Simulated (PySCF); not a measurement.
**Field gradients at the hydrogen positions**

C4H13ClSi3.
Cartesian coordinates in Å at the GFN2-xTB level; atoms count from 1:
```
atom  x, y, z in Å
C1     2.2201   -1.0197    0.9783
C2     1.8520   -0.0395    0.1646
C3     2.5564    1.2827    0.1819
Si4    0.4197   -0.2481   -1.0536
C5    -1.2012   -0.5413   -0.0895
Si6   -2.6602   -0.9179   -1.2594
Si7   -1.5498    0.8627    1.1363
Cl8   -3.2063    0.4497    2.2176
H9     3.0298   -0.9124    1.6854
H10    1.7313   -1.9800    0.9696
H11    3.3148    1.3193    0.9619
H12    3.0351    1.4585   -0.7808
H13    1.8423    2.0886    0.3453
H14    0.3041    0.9708   -1.8651
H15    0.6869   -1.3947   -1.9335
H16   -1.0430   -1.4468    0.5049
H17   -2.9545    0.2688   -2.0653
H18   -2.2860   -2.0233   -2.1458
H19   -3.8453   -1.3082   -0.4946
H20   -1.7942    2.1259    0.4405
H21   -0.4610    1.0217    2.1008
```

Level: PBE0/pcSseg-1 (PySCF, non-relativistic); Q(2H) = 0.00286 b; rigid geometry, the same for H and D, with no vibrational averaging.

Problem. Rank these positions by the coupling χzz of a deuteron there, largest first.
A. H14 (Si–H hydrogen)
B. H9 (vinylic hydrogen)
C. H11 (methyl hydrogen)

Solution. B (222 kHz), C (210 kHz), A (107 kHz).

Problem. Tabulate Vzz, the asymmetry η and χzz = 234.96 MHz × Q × Vzz for every hydrogen position.

Solution. 
```csv
atom,bonded to,bond length (Å),Vzz (au),η,χzz (kHz)
H9,C1,1.080,0.3304,0.05,222
H10,C1,1.078,0.3361,0.06,226
H11,C3,1.089,0.3120,0.03,210
H12,C3,1.089,0.3115,0.03,209
H13,C3,1.089,0.3123,0.04,210
H14,Si4,1.469,0.1588,0.01,107
H15,Si4,1.470,0.1585,0.01,106
H16,C5,1.095,0.3144,0.01,211
H17,Si6,1.464,0.1622,0.02,109
H18,Si6,1.465,0.1612,0.02,108
H19,Si6,1.463,0.1620,0.01,109
H20,Si7,1.463,0.1605,0.02,108
H21,Si7,1.463,0.1594,0.03,107
```

Problem. Average by the element that carries the hydrogen.

Solution. on C: 215 kHz over 6 positions, mean bond length 1.087 Å; on Si: 108 kHz over 7 positions, mean bond length 1.465 Å.

Problem. A static deuteron (I = 1) shows a doublet split by (3/2)χ, (3/4)χ(1 + η) and (3/4)χ(1 − η) with the field along z, y and x of the gradient. What are these for H9?

Solution. With |χ| = 222.0 kHz and η = 0.054: 333, 176 and 158 kHz, to first order and without motion.

Isolated species at its GFN2-xTB geometry (one conformer only). GFN2-xTB bond lengths can be off by several hundredths of an ångström, more for odd bonds, and the gradients follow them. A larger basis could move these couplings by a tenth or more.

These values come from a run that also computed NMR shieldings. On an Intel Xeon at 2.70 GHz with one thread, no GPU, shared host with 64 logical CPUs at a one-minute load of 51, this took 98 s wall and 1.1 GiB of memory at its peak.
